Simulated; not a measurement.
```xyz
8

F     0.640   -1.188   -1.361
C     0.668   -0.629   -0.136
F     1.911   -0.142    0.041
Si   -0.676    0.736    0.064
Cl    0.405   -1.921    1.066
H    -1.989    0.090   -0.154
H    -0.548    1.276    1.436
H    -0.409    1.778   -0.956
```

Charge 0, multiplicity 1.

(1) List the r2SCAN/def2-TZVPP orbital energies in eV. (Best estimate.)

Answers

(1) The calculation gave: Occupied: -2753.89, -1791.70, -667.39, -667.39, -278.96, -255.26, -193.87, -193.63, -193.63, -142.19, -97.07, -97.03, -97.03, -34.05, -32.37, -22.68, -17.83, -15.29, -14.82, -13.87, -12.80, -11.33, -10.94, -10.70, -9.57, -9.49, -8.73, -8.35, -7.90. Lowest empty: -0.93, 0.02, 0.11, 0.54, 1.39, 1.78, 2.37, 4.19.
